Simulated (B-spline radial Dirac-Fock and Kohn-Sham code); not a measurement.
M4 emission of Bk⁵⁺

System: Bk⁵⁺, 1s2 2s2 2p6 3s2 3p6 3d10 4s2 4p6 4d10 4f14 5s2 5p6 5d10 5f6 6s2 6p6.

Level of theory: one-electron (LDA, Dirac) transition rates at Dirac-Fock energies; a radial atomic solver.

| line | multipole | energy (eV) | width (meV) | share (%) |
| --- | --- | --- | --- | --- |
| Mζ2 | E1 | 2787.1 | 10.1 | 3.95 |
| M4-N3 | E1 | 3101.0 | 0.824 | 0.321 |
| Mβ | E1 | 3842.9 | 231 | 89.8 |
| M4-O2 | E1 | 4028.9 | 2.46 | 0.957 |
| M4-O3 | E1 | 4107.2 | 0.203 | 0.0788 |
| M4-P2 | E1 | 4334.2 | 0.494 | 0.192 |
| M4-O6 | E1 | 4359.3 | 12.1 | 4.70 |

The listed lines hold 99.9 % of the radiative rate. The radiative width is 0.257 eV in the length form and 0.259 eV in the velocity form; the two differ because the transition energies are not eigenvalue differences of the potential that gave the orbitals.

Values without a named source are computed, but for edge energies of neutral atoms, which are taken from tables.
